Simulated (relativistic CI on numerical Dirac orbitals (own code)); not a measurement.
## Forbidden lines of Mt³³⁺

These numbers are calculated, not measured: Dirac-Coulomb-Breit CI, orbitals from a KLI potential per configuration, a model potential for QED, unscaled Slater integrals (own radial code, finite nucleus).

Configuration list (outside the closed core [Kr] 4d10): 4f¹⁴5s²5p⁶5d⁸, 4f¹⁴5s²5p⁶5d⁷5f, 4f¹⁴5s²5p⁵5d⁹, 4f¹⁴5s²5p⁶5d⁷6s, 4f¹⁴5s²5p⁶5d⁷5g, 4f¹⁴5s²5p⁵5d⁸5f, 4f¹⁴5s5p⁶5d⁹, 4f¹⁴5s²5p⁶5d⁶5f6s, 4f¹⁴5s²5p⁶5d⁷6p, 4f¹⁴5s²5p⁵5d⁸5g, 4f¹⁴5s5p⁶5d⁸5f, 4f¹⁴5s²5p⁶5d⁶6s6p, 4f¹⁴5s²5p⁶5d⁷6d, 4f¹⁴5s²5p⁵5d⁸6s, 4f¹⁴5s²5p⁶5d⁷6f, 4f¹⁴5s²5p⁶5d⁷7p, 4f¹⁴5s²5p⁵5d⁸6d, 4f¹³5s²5p⁶5d⁹, 4f¹⁴5p⁶5d⁹5f, 4f¹⁴5s²5p⁶5d⁶6s², 4f¹⁴5s²5p⁶5d⁵5f6s², 4f¹⁴5s²5p⁶5d⁵5g6s², 4f¹⁴5s²5p⁵5d⁶5f6s², 4f¹⁴5p⁶5d¹⁰, 4f¹⁴5p⁵5d¹⁰5f, 4f¹⁴5p⁶5d⁹6s, 4f¹⁴5p⁵5d¹⁰6s, 4f¹⁴5p⁵5d⁹5f6s. Double excitations out of closed p, d and f shells are left out; levels of such configurations are missing from the list, as are those of other unlisted configurations, and high levels can miss mixing partners. These lack a partner that the ground configuration has and come out too high: 4f¹⁴5s²5p⁵5d⁸5g, 4f¹⁴5s²5p⁵5d⁸6d.

```csv
λ vac (Å),Lower,Upper,Type,A (s⁻¹),gf,Branching (%)
53.772,4f¹⁴5s²5p⁶5d⁸ ³F4 [1],4f¹⁴5s²5p⁶5d⁷6s ³P2 [94],E2,3.67e+07,7.96e-05,58.8
54.183,4f¹⁴5s²5p⁶5d⁸ ¹D2 [2],4f¹⁴5s²5p⁶5d⁷6s ³D1 [99],E2,9.77e+07,1.29e-04,95.3
54.270,4f¹⁴5s²5p⁶5d⁸ ³F4 [1],4f¹⁴5s²5p⁶5d⁷6s ³F4 [82],E2,9.35e+07,3.72e-04,74.4
54.425,4f¹⁴5s²5p⁶5d⁸ ¹D2 [2],4f¹⁴5s²5p⁶5d⁷6s ³P2 [94],E2,2.18e+07,4.83e-05,34.8
54.702,4f¹⁴5s²5p⁶5d⁸ ³F4 [1],4f¹⁴5s²5p⁶5d⁷5f ³I°6 [76],M2,1.93e+04,1.13e-07,11.8
54.897,4f¹⁴5s²5p⁶5d⁸ ³F4 [1],4f¹⁴5s²5p⁶5d⁷6s ⁵F5 [74],E2,2.28e+07,1.14e-04,96.9
54.936,4f¹⁴5s²5p⁶5d⁸ ¹D2 [2],4f¹⁴5s²5p⁶5d⁷6s ³F4 [82],E2,3.05e+07,1.24e-04,24.3
62.971,4f¹⁴5s²5p⁶5d⁸ ³F4 [1],4f¹⁴5s²5p⁶5d⁷5f ³H°6 [24],M2,7.88e+04,6.09e-07,97.0
63.085,4f¹⁴5s²5p⁶5d⁸ ¹G4 [7],4f¹⁴5s²5p⁶5d⁷5f ¹I°6 [102],M2,5.44e+04,4.22e-07,27.2
63.523,4f¹⁴5s²5p⁶5d⁸ ¹G4 [7],4f¹⁴5s²5p⁶5d⁷5f ³H°6 [95],M2,2.36e+04,1.85e-07,17.8
319.31,4f¹⁴5s²5p⁶5d⁷5f ⁵H°6 [16],4f¹⁴5s²5p⁶5d⁷5f ³K°7 [92],M1,2.14e+04,4.90e-06,13.3
324.21,4f¹⁴5s²5p⁶5d⁷5f ³I°7 [18],4f¹⁴5s²5p⁶5d⁷5f ³K°7 [92],M1,1.90e+04,4.48e-06,11.8
333.34,4f¹⁴5s²5p⁶5d⁸ ³P1 [6],4f¹⁴5s²5p⁶5d⁸ ³P0 [9],M1,7.30e+05,1.22e-05,98.6
337.98,4f¹⁴5s²5p⁶5d⁷5f ⁵G°5 [13],4f¹⁴5s²5p⁶5d⁷5f ⁵G°6 [72],M1,1.63e+04,3.63e-06,8.9
349.48,4f¹⁴5s²5p⁶5d⁸ ³F4 [1],4f¹⁴5s²5p⁶5d⁸ ¹G4 [7],M1,1.01e+05,1.66e-05,98.8
353.05,4f¹⁴5s²5p⁶5d⁷5f ³H°6 [24],4f¹⁴5s²5p⁶5d⁷5f ¹I°6 [102],M1,4.85e+04,1.18e-05,24.3
356.28,4f¹⁴5s²5p⁶5d⁷5f ³G°5 [27],4f¹⁴5s²5p⁶5d⁷5f ³I°6 [105],M1,3.08e+04,7.61e-06,16.3
360.55,4f¹⁴5s²5p⁶5d⁷5f ⁵I°8 [25],4f¹⁴5s²5p⁶5d⁷5f ³I°7 [100],M1,3.46e+04,1.01e-05,17.3
368.52,4f¹⁴5s²5p⁶5d⁷5f ³I°7 [29],4f¹⁴5s²5p⁶5d⁷5f ³I°6 [105],M1,6.85e+04,1.81e-05,36.2
368.78,4f¹⁴5s²5p⁶5d⁷5f ⁵I°8 [25],4f¹⁴5s²5p⁶5d⁷5f ³L°9 [97],M1,1.83e+04,7.09e-06,86.0
372.39,4f¹⁴5s²5p⁶5d⁸ ³F3 [4],4f¹⁴5s²5p⁶5d⁸ ³F2 [8],M1,4.27e+05,4.44e-05,75.4
374.85,4f¹⁴5s²5p⁶5d⁷5f ³I°7 [29],4f¹⁴5s²5p⁶5d⁷5f ¹I°6 [102],M1,6.12e+04,1.68e-05,30.6
377.74,4f¹⁴5s²5p⁶5d⁷5f ³I°7 [29],4f¹⁴5s²5p⁶5d⁷5f ³I°7 [100],M1,1.14e+05,3.66e-05,57.2
380.40,4f¹⁴5s²5p⁶5d⁷5f ⁵G°5 [13],4f¹⁴5s²5p⁶5d⁷5f ⁵I°6 [55],M1,1.86e+04,5.25e-06,5.2
382.72,4f¹⁴5s²5p⁶5d⁷5f ⁵I°8 [25],4f¹⁴5s²5p⁶5d⁷5f ³K°7 [92],M1,1.03e+05,3.40e-05,64.1
383.79,4f¹⁴5s²5p⁶5d⁷5f ⁵I°8 [25],4f¹⁴5s²5p⁶5d⁷5f ⁵I°8 [89],M1,1.93e+05,7.23e-05,93.5
384.63,4f¹⁴5s²5p⁶5d⁸ ¹D2 [2],4f¹⁴5s²5p⁶5d⁸ ³P1 [6],M1,1.69e+05,1.12e-05,69.4
386.26,4f¹⁴5s²5p⁶5d⁷5f ⁵H°6 [16],4f¹⁴5s²5p⁶5d⁷5f ³K°6 [62],M1,1.19e+05,3.45e-05,63.3
393.45,4f¹⁴5s²5p⁶5d⁷5f ³I°7 [18],4f¹⁴5s²5p⁶5d⁷5f ³K°6 [62],M1,4.32e+04,1.30e-05,23.1
395.83,4f¹⁴5s²5p⁶5d⁷5f ³I°7 [18],4f¹⁴5s²5p⁶5d⁷5f ³L°7 [61],M1,1.67e+05,5.89e-05,93.8
399.38,4f¹⁴5s²5p⁶5d⁸ ¹D2 [2],4f¹⁴5s²5p⁶5d⁸ ³P2 [5],M1,2.06e+05,2.47e-05,99.0
401.28,4f¹⁴5s²5p⁶5d⁸ ³F4 [1],4f¹⁴5s²5p⁶5d⁸ ³F3 [4],M1,3.37e+05,5.70e-05,93.0
401.93,4f¹⁴5s²5p⁶5d⁷5f ⁵I°8 [25],4f¹⁴5s²5p⁶5d⁷5f ⁵I°7 [81],M1,1.92e+05,6.98e-05,64.9
404.64,4f¹⁴5s²5p⁶5d⁷5f ⁵H°6 [16],4f¹⁴5s²5p⁶5d⁷5f ⁵I°6 [55],M1,5.89e+04,1.88e-05,16.4
408.12,4f¹⁴5s²5p⁶5d⁸ ³P2 [5],4f¹⁴5s²5p⁶5d⁸ ³F2 [8],M1,1.26e+05,1.57e-05,22.2
412.54,4f¹⁴5s²5p⁶5d⁷5f ³I°7 [18],4f¹⁴5s²5p⁶5d⁷5f ⁵I°6 [55],M1,2.58e+05,8.56e-05,71.7
416.59,4f¹⁴5s²5p⁶5d⁷5f ³H°6 [24],4f¹⁴5s²5p⁶5d⁷5f ³I°6 [76],M1,4.27e+04,1.45e-05,26.0
423.41,4f¹⁴5s²5p⁶5d⁷5f ³I°7 [29],4f¹⁴5s²5p⁶5d⁷5f ⁵I°7 [81],M1,6.77e+04,2.73e-05,22.8
428.31,4f¹⁴5s²5p⁶5d⁷5f ³G°5 [34],4f¹⁴5s²5p⁶5d⁷5f ³H°6 [95],M1,3.87e+04,1.38e-05,29.2
430.85,4f¹⁴5s²5p⁶5d⁷5f ³H°6 [24],4f¹⁴5s²5p⁶5d⁷5f ⁵G°6 [72],M1,5.06e+04,1.83e-05,27.5
440.77,4f¹⁴5s²5p⁶5d⁸ ¹D2 [2],4f¹⁴5s²5p⁶5d⁸ ³F3 [4],M1,2.50e+04,5.10e-06,6.9
447.29,4f¹⁴5s²5p⁶5d⁷5f ³I°7 [29],4f¹⁴5s²5p⁶5d⁷5f ³I°6 [76],M1,4.64e+04,1.81e-05,28.2
448.01,4f¹⁴5s²5p⁶5d⁷5f ³H°6 [36],4f¹⁴5s²5p⁶5d⁷5f ³I°6 [105],M1,5.09e+04,1.99e-05,26.9
463.78,4f¹⁴5s²5p⁶5d⁷5f ³I°7 [29],4f¹⁴5s²5p⁶5d⁷5f ⁵G°6 [72],M1,5.60e+04,2.35e-05,30.5
491.52,4f¹⁴5s²5p⁶5d⁸ ¹S0 [3],4f¹⁴5s²5p⁶5d⁸ ³P1 [6],M1,7.38e+04,8.02e-06,30.3
```

Terms are leading LS components. Brackets give the number of a level in order of energy, since labels repeat. The list gives strong lines, with weight on those to low levels, among the lowest 400 of 6996 levels, so that lines to higher ones, which can be the strongest, are missing. Levels whose partners in the same complex of configurations lie outside the list can be far off, and so can their lines. Rates are taken at the computed energies, electric ones in the length gauge.

At this charge energies of transitions that change n are usually good to better than 1 %, and those within a shell (Δn = 0) to a few per cent. Terms inside the open d or f shell come out 10 to 20 % too wide with unscaled integrals.

LS names give the leading component of a level, which can be under half, so a name can repeat, a term be missing and a line seem to break the LS rules.

The calculation behind this took 9.8 s of wall time on one thread of Arm Neoverse V1. The host was shared, so the time is rough.
